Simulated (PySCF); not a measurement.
Work out the structure from these simulated measurements.

Formula: C4H9NO2SSi.

| Item | Value |
| --- | --- |
| Triplet | lowest triplet excitation (Tamm–Dancoff): 4.23 eV [TDA CAM-B3LYP/def2-SVPD] |
| UV, first state | lowest singlet excitation: 5.52 eV (225 nm, f = 0.007) [TDDFT CAM-B3LYP/def2-SVPD] |
| 13C NMR | chemical shifts (computed TMS as zero) by class: 151.7 (1 C), 149.9 (1 C), 63.8 (1 C), 54.2 (1 C) ppm [GIAO CAM-B3LYP/pcSseg-1] |
| Dipole | 5.49 D [CAM-B3LYP/def2-SVPD] |
| Valence photoelectron | vertical ionisation energy: 9.54 eV [ΔSCF CAM-B3LYP/def2-SVPD] |
| XPS | Si2p3/2 107.4, S2p3/2 173.7, C1s 291.2, C1s 291.3, C1s 291.4, C1s 292.7, N1s 405.0, O1s 537.3, O1s 537.4, Si1s 1847.2, S1s 2482.5 eV [ΔSCF SCAN, pcX-2 on the ionised atom, pcseg-1 elsewhere, spin-free X2C, 2p3/2 from a spin–orbit splitting computed afterwards within the 2p shell] |
| Rotational structure | rotational constants A, B, C: 2.662, 0.692, 0.669 GHz [PBE0-D3(BJ)/def2-SVP] |
| Polarisability | 103.8 au [CAM-B3LYP/def2-SVPD] |
| NMR, other nuclei | isotropic shieldings of nuclei other than C and H, by class: 239 (1 N), 81 (1 O), 94 (1 O), 407 (1 Si), 140 (1 S) ppm [GIAO CAM-B3LYP/pcSseg-1] |

The electronic properties come from PySCF, for the isolated species, density fitting. Levels stand in brackets. One conformer (not necessarily the lowest) at the PBE0-D3(BJ)/def2-SVP geometry, without solvent, vibrations or thermal averaging. NMR classes are plain means over equivalent atoms (diastereotopic ones count apart unless rotation or inversion swaps them), as if these changed places fast.

Task: Give a SMILES that accounts for the data.

Result: Numbering: `[O:1]=[S:2]1(=[O:3])[CH:4]=[CH:5][C@@H:6]([NH:7][SiH3:8])[CH2:9]1`. 4 carbons fall into 4 classes; from least to most shielded: alkene CH carbon [C5] (151.7 ppm), alkene CH carbon [C4] (149.9 ppm), ring sp3 carbon bound to sulfur [C9] (63.8 ppm), ring sp3 carbon bound to nitrogen [C6] (54.2 ppm). The other shieldings belong to: 239 ppm, silicon-bound nitrogen [N7]; 81 ppm, sulfonyl oxygen [O3]; 94 ppm, sulfonyl oxygen [O1]; 407 ppm, SiH3 silicon [Si8]; 140 ppm, sulfonyl sulfur [S2]. The core levels belong to: Si2p3/2 107.4 eV, SiH3 silicon [Si8]; S2p3/2 173.7 eV, sulfonyl sulfur [S2]; C1s 291.2 eV, alkene CH carbon [C4]; C1s 291.3 eV, alkene CH carbon [C5]; C1s 291.4 eV, sp3 carbon bound to sulfur [C9]; C1s 292.7 eV, sp3 carbon bound to nitrogen [C6]; N1s 405.0 eV, silicon-bound nitrogen [N7]; O1s 537.3 eV, sulfonyl oxygen [O1]; O1s 537.4 eV, sulfonyl oxygen [O3]; Si1s 1847.2 eV, SiH3 silicon [Si8]; S1s 2482.5 eV, sulfonyl sulfur [S2]. The first electron is taken from the HOMO, whose largest Löwdin shares are 0.47 on the silicon-bound nitrogen, 0.09 on the SiH3 silicon, 0.08 on the sp3 carbon bound to sulfur and 0.07 on the sp3 carbon bound to nitrogen. The optimised geometry has point group C1 and is an asymmetric top. Structure: `O=S1(=O)C=C[C@@H](N[SiH3])C1`. The assignments are read from this structure; whether some other isomer fits the data as well wasn't checked. The mirror image fits equally.

Run times: 4 timed runs behind this (inputs of 18 atoms) took 68 s to 15 min of wall time each, on one thread (processor not recorded). For example: CAM-B3LYP/pcSseg-1 NMR shielding, 68 s; PBE0-D3(BJ)/def2-SVP geometry optimisation, 4.7 min; TDDFT CAM-B3LYP/def2-SVPD, 15 min. This isn't a like-for-like benchmark.
